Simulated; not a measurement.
# Nudged elastic band run: CH6OSSiSn

Input:

```yaml
crystal:
  periodic: [false, false, false]
  atoms:
    - { symbol: O, position_ang: [-2.813327, 0.657251, -0.886758] }
    - { symbol: C, position_ang: [-2.223088, 0.616373, 0.167046] }
    - { symbol: Sn, position_ang: [0.056301, 0.787361, 0.280141] }
    - { symbol: Si, position_ang: [1.30707, -0.925336, -1.255084] }
    - { symbol: S, position_ang: [0.765451, 0.510109, 2.649794] }
    - { symbol: H, position_ang: [-2.76613, 0.495601, 1.158489] }
    - { symbol: H, position_ang: [0.485085, 2.437867, -0.083601] }
    - { symbol: H, position_ang: [0.81057, -0.818782, -2.667123] }
    - { symbol: H, position_ang: [2.782959, -0.660041, -1.218452] }
    - { symbol: H, position_ang: [1.041105, -2.31031, -0.742146] }
    - { symbol: H, position_ang: [0.619303, -0.846992, 2.618394] }
basis:
  gaussian: { orbitals: def2-SVP }
hamiltonian:
  xc: blyp
  dispersion: d4
neb:
  order_check: false
  images: 5
  f_tol: 0.03
  max_iterations: 60
  initial_path: idpp
  final_atoms:
    - { symbol: O, position_ang: [-2.90177743, 1.04706367, -0.83082756] }
    - { symbol: C, position_ang: [-2.29175585, 0.6232598, 0.12307993] }
    - { symbol: Sn, position_ang: [-0.02361161, 0.81745898, 0.28172438] }
    - { symbol: Si, position_ang: [1.24625536, -0.96348509, -1.15340704] }
    - { symbol: S, position_ang: [0.58020232, 0.44095445, 2.67275958] }
    - { symbol: H, position_ang: [-2.81098643, 0.08764961, 0.9807988] }
    - { symbol: H, position_ang: [0.39395758, 2.45457872, -0.1522443] }
    - { symbol: H, position_ang: [1.01741119, -0.72579844, -2.61692005] }
    - { symbol: H, position_ang: [2.71638238, -0.89697874, -0.85826147] }
    - { symbol: H, position_ang: [0.73863686, -2.32781343, -0.78900004] }
    - { symbol: H, position_ang: [1.40058463, -0.61378854, 2.36299776] }
```

Command:

```bash
$ dft run input.yaml --threads 2 --pin off --max-ram 3072MiB --backend cpu --events-out ev --progress --plain --runs-dir out
```

Output, in part (warnings, iteration lines):

```
NEB end point (image 0): max|allowed force component| = 7.480e-3 eV/Å (the criterion of neb.relax_end_points is 1.000e-2)
WARN: NEB end point (image 6): max|allowed force component| = 1.434e-1 eV/Å (the criterion of neb.relax_end_points is 1.000e-2). That is over neb.f_tol: it is no minimum, so the barrier can be far off. Relax it first
NEB iter   1: max|band force component| = 4.707e-1 eV/Å  barrier→ = 0.0223 eV  barrier← = -0.0017 eV  CI = image 5  Δτ_max = 0.1077 Å  (202 SCF iters)
NEB iter   2: max|band force component| = 6.212e-1 eV/Å  barrier→ = 0.0445 eV  barrier← = 0.0206 eV  CI = image 4  Δτ_max = 0.0549 Å  (155 SCF iters)
NEB iter   3: max|band force component| = 1.963e-1 eV/Å  barrier→ = 0.0210 eV  barrier← = -0.0030 eV  CI = image 5  Δτ_max = 0.0392 Å  (148 SCF iters)
NEB iter   4: max|band force component| = 9.728e-2 eV/Å  barrier→ = 0.0194 eV  barrier← = -0.0045 eV  CI = image 5  Δτ_max = 0.0115 Å  (150 SCF iters)
NEB iter   5: max|band force component| = 6.822e-2 eV/Å  barrier→ = 0.0195 eV  barrier← = -0.0045 eV  CI = image 5  Δτ_max = 0.0170 Å  (148 SCF iters)
NEB iter   6: max|band force component| = 4.203e-2 eV/Å  barrier→ = 0.0200 eV  barrier← = -0.0040 eV  CI = image 5  Δτ_max = 0.0237 Å  (146 SCF iters)
NEB iter   7: max|band force component| = 4.313e-2 eV/Å  barrier→ = 0.0207 eV  barrier← = -0.0033 eV  CI = image 5  Δτ_max = 0.0118 Å  (148 SCF iters)
NEB iter   8: max|band force component| = 4.676e-2 eV/Å  barrier→ = 0.0211 eV  barrier← = -0.0029 eV  CI = image 5  Δτ_max = 0.0059 Å  (148 SCF iters)
NEB iter   9: max|band force component| = 5.048e-2 eV/Å  barrier→ = 0.0212 eV  barrier← = -0.0027 eV  CI = image 5  Δτ_max = 0.0030 Å  (159 SCF iters)
NEB iter  10: max|band force component| = 3.876e-2 eV/Å  barrier→ = 0.0214 eV  barrier← = -0.0026 eV  CI = image 5  Δτ_max = 0.0030 Å  (124 SCF iters)
NEB iter  11: max|band force component| = 4.369e-2 eV/Å  barrier→ = 0.0214 eV  barrier← = -0.0026 eV  CI = image 5  Δτ_max = 0.0030 Å  (121 SCF iters)
NEB iter  12: max|band force component| = 5.463e-2 eV/Å  barrier→ = 0.0215 eV  barrier← = -0.0024 eV  CI = image 5  Δτ_max = 0.0059 Å  (118 SCF iters)
NEB iter  13: max|band force component| = 7.228e-2 eV/Å  barrier→ = 0.0217 eV  barrier← = -0.0022 eV  CI = image 5  Δτ_max = 0.0118 Å  (152 SCF iters)
NEB iter  14: max|band force component| = 1.083e-1 eV/Å  barrier→ = 0.0222 eV  barrier← = -0.0017 eV  CI = image 5  Δτ_max = 0.0180 Å  (156 SCF iters)
NEB iter  15: max|band force component| = 1.320e-1 eV/Å  barrier→ = 0.0228 eV  barrier← = -0.0012 eV  CI = image 5  Δτ_max = 0.0237 Å  (154 SCF iters)
NEB iter  16: max|band force component| = 1.330e-1 eV/Å  barrier→ = 0.0230 eV  barrier← = -0.0010 eV  CI = image 5  Δτ_max = 0.0237 Å  (143 SCF iters)
NEB iter  17: max|band force component| = 7.692e-2 eV/Å  barrier→ = 0.0220 eV  barrier← = -0.0020 eV  CI = image 5  Δτ_max = 0.0237 Å  (142 SCF iters)
NEB iter  18: max|band force component| = 1.114e-1 eV/Å  barrier→ = 0.0222 eV  barrier← = -0.0017 eV  CI = image 5  Δτ_max = 0.0229 Å  (145 SCF iters)
NEB iter  19: max|band force component| = 1.046e-1 eV/Å  barrier→ = 0.0228 eV  barrier← = -0.0012 eV  CI = image 5  Δτ_max = 0.0127 Å  (144 SCF iters)
NEB iter  20: max|band force component| = 1.181e-1 eV/Å  barrier→ = 0.0233 eV  barrier← = -0.0007 eV  CI = image 5  Δτ_max = 0.0126 Å  (131 SCF iters)
NEB iter  21: max|band force component| = 1.421e-1 eV/Å  barrier→ = 0.0231 eV  barrier← = -0.0009 eV  CI = image 5  Δτ_max = 0.0237 Å  (142 SCF iters)
NEB iter  22: max|band force component| = 7.359e-2 eV/Å  barrier→ = 0.0220 eV  barrier← = -0.0020 eV  CI = image 5  Δτ_max = 0.0231 Å  (142 SCF iters)
NEB iter  23: max|band force component| = 1.258e-1 eV/Å  barrier→ = 0.0221 eV  barrier← = -0.0018 eV  CI = image 5  Δτ_max = 0.0283 Å  (118 SCF iters)
NEB iter  24: max|band force component| = 7.778e-2 eV/Å  barrier→ = 0.0224 eV  barrier← = -0.0016 eV  CI = image 5  Δτ_max = 0.0367 Å  (139 SCF iters)
NEB iter  25: max|band force component| = 1.305e-1 eV/Å  barrier→ = 0.0218 eV  barrier← = -0.0021 eV  CI = image 5  Δτ_max = 0.0407 Å  (147 SCF iters)
NEB iter  26: max|band force component| = 6.477e-2 eV/Å  barrier→ = 0.0221 eV  barrier← = -0.0019 eV  CI = image 5  Δτ_max = 0.0467 Å  (145 SCF iters)
NEB iter  27: max|band force component| = 1.128e-1 eV/Å  barrier→ = 0.0207 eV  barrier← = -0.0032 eV  CI = image 5  Δτ_max = 0.0436 Å  (149 SCF iters)
NEB iter  28: max|band force component| = 6.082e-2 eV/Å  barrier→ = 0.0215 eV  barrier← = -0.0025 eV  CI = image 5  Δτ_max = 0.0459 Å  (151 SCF iters)
NEB iter  29: max|band force component| = 1.259e-1 eV/Å  barrier→ = 0.0214 eV  barrier← = -0.0025 eV  CI = image 5  Δτ_max = 0.0474 Å  (146 SCF iters)
NEB iter  30: max|band force component| = 6.688e-2 eV/Å  barrier→ = 0.0216 eV  barrier← = -0.0023 eV  CI = image 5  Δτ_max = 0.0379 Å  (138 SCF iters)
NEB iter  31: max|band force component| = 1.196e-1 eV/Å  barrier→ = 0.0216 eV  barrier← = -0.0023 eV  CI = image 5  Δτ_max = 0.0359 Å  (135 SCF iters)
NEB iter  32: max|band force component| = 8.119e-2 eV/Å  barrier→ = 0.0221 eV  barrier← = -0.0018 eV  CI = image 5  Δτ_max = 0.0319 Å  (152 SCF iters)
NEB iter  33: max|band force component| = 1.235e-1 eV/Å  barrier→ = 0.0221 eV  barrier← = -0.0019 eV  CI = image 5  Δτ_max = 0.0213 Å  (137 SCF iters)
NEB iter  34: max|band force component| = 1.168e-1 eV/Å  barrier→ = 0.0227 eV  barrier← = -0.0012 eV  CI = image 5  Δτ_max = 0.0240 Å  (147 SCF iters)
NEB iter  35: max|band force component| = 1.338e-1 eV/Å  barrier→ = 0.0229 eV  barrier← = -0.0011 eV  CI = image 5  Δτ_max = 0.0377 Å  (120 SCF iters)
NEB iter  36: max|band force component| = 8.287e-2 eV/Å  barrier→ = 0.0220 eV  barrier← = -0.0020 eV  CI = image 5  Δτ_max = 0.0361 Å  (131 SCF iters)
NEB iter  37: max|band force component| = 1.242e-1 eV/Å  barrier→ = 0.0221 eV  barrier← = -0.0019 eV  CI = image 5  Δτ_max = 0.0226 Å  (122 SCF iters)
NEB iter  38: max|band force component| = 1.011e-1 eV/Å  barrier→ = 0.0228 eV  barrier← = -0.0011 eV  CI = image 5  Δτ_max = 0.0174 Å  (139 SCF iters)
NEB iter  39: max|band force component| = 1.166e-1 eV/Å  barrier→ = 0.0239 eV  barrier← = -0.0000 eV  CI = image 5  Δτ_max = 0.0087 Å  (130 SCF iters)
NEB iter  40: max|band force component| = 1.017e-1 eV/Å  barrier→ = 0.0233 eV  barrier← = -0.0006 eV  CI = image 5  Δτ_max = 0.0173 Å  (127 SCF iters)
NEB iter  41: max|band force component| = 1.211e-1 eV/Å  barrier→ = 0.0222 eV  barrier← = -0.0017 eV  CI = image 5  Δτ_max = 0.0211 Å  (140 SCF iters)
NEB iter  42: max|band force component| = 1.017e-1 eV/Å  barrier→ = 0.0224 eV  barrier← = -0.0016 eV  CI = image 5  Δτ_max = 0.0347 Å  (133 SCF iters)
NEB iter  43: max|band force component| = 1.149e-1 eV/Å  barrier→ = 0.0214 eV  barrier← = -0.0026 eV  CI = image 5  Δτ_max = 0.0498 Å  (152 SCF iters)
NEB iter  44: max|band force component| = 5.659e-2 eV/Å  barrier→ = 0.0207 eV  barrier← = -0.0032 eV  CI = image 5  Δτ_max = 0.0360 Å  (130 SCF iters)
NEB iter  45: max|band force component| = 1.032e-1 eV/Å  barrier→ = 0.0216 eV  barrier← = -0.0024 eV  CI = image 5  Δτ_max = 0.0326 Å  (141 SCF iters)
NEB iter  46: max|band force component| = 1.278e-1 eV/Å  barrier→ = 0.0236 eV  barrier← = -0.0004 eV  CI = image 5  Δτ_max = 0.0163 Å  (144 SCF iters)
NEB iter  47: max|band force component| = 1.220e-1 eV/Å  barrier→ = 0.0224 eV  barrier← = -0.0015 eV  CI = image 5  Δτ_max = 0.0284 Å  (137 SCF iters)
NEB iter  48: max|band force component| = 9.381e-2 eV/Å  barrier→ = 0.0219 eV  barrier← = -0.0021 eV  CI = image 5  Δτ_max = 0.0202 Å  (127 SCF iters)
NEB iter  49: max|band force component| = 1.148e-1 eV/Å  barrier→ = 0.0223 eV  barrier← = -0.0017 eV  CI = image 5  Δτ_max = 0.0225 Å  (124 SCF iters)
NEB iter  50: max|band force component| = 1.014e-1 eV/Å  barrier→ = 0.0224 eV  barrier← = -0.0015 eV  CI = image 5  Δτ_max = 0.0326 Å  (131 SCF iters)
NEB iter  51: max|band force component| = 1.101e-1 eV/Å  barrier→ = 0.0217 eV  barrier← = -0.0022 eV  CI = image 5  Δτ_max = 0.0391 Å  (146 SCF iters)
NEB iter  52: max|band force component| = 8.656e-2 eV/Å  barrier→ = 0.0217 eV  barrier← = -0.0022 eV  CI = image 5  Δτ_max = 0.0632 Å  (131 SCF iters)
NEB iter  53: max|band force component| = 1.065e-1 eV/Å  barrier→ = 0.0221 eV  barrier← = -0.0019 eV  CI = image 5  Δτ_max = 0.0277 Å  (131 SCF iters)
NEB iter  54: max|band force component| = 1.894e-1 eV/Å  barrier→ = 0.0250 eV  barrier← = 0.0010 eV  CI = image 5  Δτ_max = 0.0139 Å  (141 SCF iters)
NEB iter  55: max|band force component| = 1.426e-1 eV/Å  barrier→ = 0.0235 eV  barrier← = -0.0005 eV  CI = image 5  Δτ_max = 0.0277 Å  (133 SCF iters)
NEB iter  56: max|band force component| = 1.083e-1 eV/Å  barrier→ = 0.0226 eV  barrier← = -0.0014 eV  CI = image 5  Δτ_max = 0.0208 Å  (126 SCF iters)
NEB iter  57: max|band force component| = 1.234e-1 eV/Å  barrier→ = 0.0226 eV  barrier← = -0.0014 eV  CI = image 5  Δτ_max = 0.0300 Å  (119 SCF iters)
NEB iter  58: max|band force component| = 9.887e-2 eV/Å  barrier→ = 0.0221 eV  barrier← = -0.0018 eV  CI = image 5  Δτ_max = 0.0370 Å  (122 SCF iters)
NEB iter  59: max|band force component| = 1.169e-1 eV/Å  barrier→ = 0.0220 eV  barrier← = -0.0020 eV  CI = image 5  Δτ_max = 0.0348 Å  (133 SCF iters)
NEB iter  60: max|band force component| = 1.042e-1 eV/Å  barrier→ = 0.0223 eV  barrier← = -0.0016 eV  CI = image 5  Δτ_max = 0.0555 Å  (139 SCF iters)
Error: NEB band did not converge after 60 iterations: max|band force component| = 1.04e-1 eV/Å (threshold 3.0e-2); raise `neb.max_iterations` in a new run, which can start from the last band evaluated (`neb.initial_path`, with `crystal.atoms` and `neb.final_atoms` set to its first and last images), …
```

The run ended unconverged. The band didn't meet its force threshold, so its energies are provisional: the largest band force was still 0.10 eV/Å, and over the last iterations the top stayed at 0.02 eV. The end points aren't both relaxed to the band's threshold either.

Final band (atoms are numbered from 1 in the order of the input):

```
image  path coordinate (Å)  energy (kJ/mol)  dihedral Si4–Sn3–S5–H11 (°)
    0                 0.00              0.0                          -47
    1                 0.26              0.1                          -44
    2                 0.52              0.3                          -38
    3                 0.77              0.8                          -29
    4                 1.03              1.4                          -16
    5                 1.29              2.2                           -2
    6                 1.35              2.3                            0
```

Time of the run: 11 min on 2 threads of Intel(R) Xeon(R) CPU @ 2.80GHz (Skylake/Cascade Lake), on a shared host, peak memory 0.19 GiB.
